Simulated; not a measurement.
`CNB(C)O` + NH₃ → `CNB(N)O` + CH₄  (ligand exchange at a B–C bond)

Isolated molecules relaxed with PBE0-D4/def2-TZVP; ΔE leaves out vibrations. CCSD(T)/CBS is the MP2 limit (def2-TZVPP, def2-QZVPP) plus CCSD(T) − MP2 in def2-TZVPP, frozen cores. This one scheme is used for every species. DFT in def2-TZVPP. B3LYP here is the variant with VWN-RPA as its local correlation; programs differ in this. Each species was taken in one conformer, which may not be the lowest.

| level | ΔE (kJ/mol) |
| --- | --- |
| r2SCAN-D4 | -81.5 |
| B3LYP-D4 | -83.2 |
| r2SCAN | -81.6 |
| HF/CBS(def2) | -92.3 |

(1) What does CCSD(T)/CBS give? (Estimate.)

Largest T1 diagnostic among the species: 0.011.

Results:

(1) The calculation gave: -78.4 kJ/mol. The listed levels differ from it by -3.1, -4.8, -3.2, -13.9 kJ/mol.

From PBE to PBE0 (25 % exact exchange), in def2-TZVPP and without D4, ΔE moves by −3.6 kJ/mol. In def2-TZVPP, CCSD(T) changes the Hartree–Fock value by +13.9 kJ/mol (the triples alone add +1.9 kJ/mol) and MP2 changes it by +11.7 kJ/mol.

CCSD(T)/CBS has its own doubt, a few kJ/mol and more with outer-core shells, so smaller differences from it don't rank the levels.

Wall-clock times of runs on species here (4 to 13 atoms): PBE0-D4/def2-TZVPP single point (4 runs), 0.25 to 2.9 s each; CCSD(T)/def2-TZVPP single point (4 runs), 0.55 s to 2.3 min each. They ran on 2 to 4 threads of various AMD EPYC, Arm Neoverse and Intel Xeon processors (where recorded). Some hosts were shared, and the program was a development build.
